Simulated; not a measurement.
Results of a calculation; reference values are marked as such.
Po41+, configuration [Kr] 4d7 (the NIST ground configuration).

Level of theory: Dirac Kohn-Sham, relativistic LDA (MacDonald-Vosko exchange, VWN5 correlation), spin-unpolarised, spherical densities, finite nucleus; open shells fill j = l - 1/2 first; Fermi nuclear charge, rms radius 5.5628 fm (a radial shooting solver on a logarithmic mesh with Libxc functionals).

Energy parts (hartree):
part                       energy
total                 -21135.3714
kinetic                24872.8453
electron-nucleus      -50630.8399
Hartree                 4893.9141
exchange-correlation    -271.2908

Orbitals (lengths in bohr, moments of r in powers of bohr; r(90%) holds 90 % of the orbital's charge):
| orbital | occ. | eigenvalue (hartree) | <1/r> | r(90%) |
|---|---|---|---|---|
| 1s1/2 | 2 | -3460.667 | 104.6 | 0.0287 |
| 2s1/2 | 2 | -679.9265 | 25.98 | 0.102 |
| 2p1/2 | 2 | -656.8388 | 25.94 | 0.0890 |
| 2p3/2 | 4 | -567.8915 | 20.46 | 0.101 |
| 3s1/2 | 2 | -214.9009 | 9.610 | 0.246 |
| 3p1/2 | 2 | -204.4995 | 9.521 | 0.238 |
| 3p3/2 | 4 | -184.1231 | 8.090 | 0.260 |
| 3d3/2 | 4 | -167.1724 | 7.979 | 0.234 |
| 3d5/2 | 6 | -162.8319 | 7.665 | 0.240 |
| 4s1/2 | 2 | -93.71870 | 4.467 | 0.489 |
| 4p1/2 | 2 | -89.13905 | 4.388 | 0.489 |
| 4p3/2 | 4 | -82.86282 | 3.899 | 0.523 |
| 4d3/2 | 4 | -75.53738 | 3.776 | 0.518 |
| 4d5/2 | 3 | -74.22882 | 3.670 | 0.527 |

The highest occupied level is 4d5/2 at -2019.9 eV. Summed over all electrons, <r^2> = 2.735 bohr^2, which gives a Langevin (diamagnetic) susceptibility term of -2.17 x 10^-6 cm^3/mol. The electron density at the nucleus is 3.165e+06 e/bohr^3.

The calculation behind this took 0.09 s of wall time on one thread (processor not recorded).
